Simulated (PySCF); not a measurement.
The numbers below are computed, except where a source is named.
**Si2GePH8O**

Si2GePH8O is a small molecule (built as: Ge site whose three back bonds go to OSiH3, H, PHSiH3), neutral, doublet. The structure, one conformer, was relaxed in the gas phase by PBE0-D3(BJ)/def2-SVP. No frequency run checks that it is a minimum.

SMILES: [SiH3][O][GeH][PH][SiH3]

Coordinates in Å:
```
Ge1     0.824    1.337   -1.165
O2      1.244    0.330    0.254
Si3     1.818   -1.174    0.656
P4     -1.437    1.849   -0.841
Si5    -1.950   -0.057    0.272
H6      1.717    2.607   -1.004
H7      3.251   -1.091    1.069
H8      1.012   -1.704    1.795
H9      1.707   -2.114   -0.503
H10    -1.883    1.384   -2.116
H11    -1.312   -1.285   -0.293
H12    -3.434   -0.211    0.188
H13    -1.547    0.113    1.696
```

EPR values by unrestricted B3LYP, IGLO-III on O P Si, def2-TZVP-core on Ge, pcH-1 on H (-core: s and p functions uncontracted, three tight s functions added).

(1) Predict g and the largest hyperfine couplings. Where does the spin sit?

(2) How do the isotropic couplings move with BHandHLYP?

Results:

(1) g = 1.9934, 2.0030, 2.0198. The spin sits on Ge1 (65 %, bonded to 1 O + 1 P + 1 H) by Mulliken populations.
| atom | isotope | isotropic (MHz) | dipolar, principal values (MHz) |
| --- | --- | --- | --- |
| Ge1 | 73Ge | -223.2 | -53.5, 25.8, 27.7 |
| H6 | 1H | 165.7 | -5.3, 0.7, 4.7 |
| P4 | 31P | -34.8 | -82.6, -72.5, 155.1 |
| O2 | 17O | -4.3 | -29.6, 14.7, 14.9 |
| H10 | 1H | 24.3 | -4.6, -0.3, 4.9 |
| H11 | 1H | 5.7 | -1.4, -1.0, 2.4 |

(2) Ge1 -223.2 to -243.8 MHz, H6 165.7 to 166.3 MHz, P4 -34.8 to -45.9 MHz, O2 -4.3 to -8.5 MHz.

Hyperfine couplings lack scalar relativity, which matters from Cu on.

Cost: of two timed runs behind this (inputs of 13 atoms), the shorter took 3.4 min of wall time and the longer 3.6 min, on one thread of Intel Xeon Platinum 8259CL. The hosts were shared, so the times are rough.
